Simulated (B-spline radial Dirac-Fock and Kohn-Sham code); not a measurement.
**Ionisation of each subshell: Rf⁴⁺**

System: Rf⁴⁺, 1s2 2s2 2p6 3s2 3p6 3d10 4s2 4p6 4d10 4f14 5s2 5p6 5d10 5f14 6s2 6p6 (predicted ground configuration); nuclear rms radius 5.9532 fm (A = 267).

Input of the calculation (task.json; shells as n, l, electrons):

```json
{"items": [{
  "Z": 104,
  "q": 4,
  "cfg": [[1, 0, 2], [2, 0, 2], [2, 1, 6], [3, 0, 2], [3, 1, 6], [3, 2, 10], [4, 0, 2], [4, 1, 6], [4, 2, 10], [4, 3, 14], [5, 0, 2], [5, 1, 6], [5, 2, 10], [5, 3, 14], [6, 0, 2], [6, 1, 6]],
  "A": 267,
  "rrms": 5.9532,
  "do": ["binding"]
}]}
```

Launch: `python xray_run.py task.json out`

The computed values come from an atomic code on a B-spline grid: relaxed Dirac-Fock hole states (ΔSCF) with Breit and QED corrections and a finite nucleus. The model has no electron correlation. Energies are counted from the vacuum level.

All terms are in eV, carry their sign (relaxation lowers the binding energy) and add up to the binding energy; ⟨r⟩ is the mean radius of the orbital in the initial state.

```tsv
subshell	−ε (Koopmans)	relaxation	Gaunt	retardation	self-energy	vacuum polarisation	binding energy	⟨r⟩ (bohr)
K	158109.5	-118.91	-825.07	80.38	-574.87	175.09	156846.1	0.011
L1	31265.9	-71.25	-108.10	8.90	-103.17	31.11	31023.4	0.046
L2	30273.1	-78.23	-179.75	14.85	-16.57	5.82	30019.2	0.037
L3	23075.3	-69.01	-104.88	26.92	-9.59	-0.84	22917.9	0.049
M1	8317.6	-41.63	-22.80	2.02	-24.19	7.44	8238.4	0.121
M2	7858.9	-43.64	-37.12	2.39	-4.58	1.56	7777.5	0.113
M3	6134.3	-38.54	-21.07	5.70	-2.72	-0.27	6077.4	0.134
M4	5431.1	-42.80	-16.28	1.70	1.31	-0.30	5374.8	0.115
M5	5112.8	-41.26	-11.56	1.84	0.55	-0.27	5062.1	0.121
N1	2346.4	-20.92	-5.70	0.51	-6.75	2.09	2315.6	0.261
N2	2129.6	-21.27	-9.32	0.56	-1.17	0.43	2098.8	0.258
N3	1648.2	-18.55	-4.74	1.45	-0.68	-0.09	1625.6	0.297
N4	1310.0	-19.13	-2.99	0.26	0.40	-0.10	1288.5	0.290
N5	1226.3	-18.39	-1.81	0.31	0.20	-0.09	1206.5	0.301
N6	781.3	-19.75	-0.28	-0.11	0.39	-0.07	761.5	0.282
N7	757.8	-19.34	0.27	-0.10	0.30	-0.07	738.9	0.287
O1	604.1	-9.03	-1.41	0.12	-1.85	0.58	592.5	0.530
O2	510.6	-8.72	-2.26	0.12	-0.28	0.11	499.5	0.544
O3	383.0	-6.99	-1.01	0.35	-0.15	-0.03	375.2	0.624
O4	244.8	-6.15	-0.46	0.03	0.11	-0.03	238.4	0.677
O5	225.6	-5.67	-0.19	0.05	0.07	-0.02	219.9	0.705
O6	67.63	-3.66	0.13	-0.04	0.07	-0.01	64.12	0.909
O7	64.42	-3.42	0.20	-0.03	0.06	-0.01	61.22	0.936
P1	129.1	-1.61	-0.27	0.02	-0.40	0.13	127.0	1.153
P2	97.02	-1.39	-0.39	0.01	-0.05	0.02	95.22	1.250
P3	73.62	-0.78	-0.14	0.05	-0.01	-0.01	72.73	1.488
```

For the deepest level, K (1s), the Breit terms make up -0.475 % of the binding energy, QED -0.255 % and orbital relaxation -0.076 %.

Spin-orbit splittings: 2p 7101.3 eV, 3p 1700.1 eV, 3d 312.7 eV, 4p 473.2 eV, 4d 81.96 eV, 4f 22.65 eV, 5p 124.3 eV, 5d 18.49 eV.

Going to the tabulated ground configuration of the next ion removes an electron from O7 (5f7/2), computed at 61.22 eV. NIST lists 64 ± 1.9 eV as the ionisation energy of this species (theoretical), +2.78 eV from the computed value.
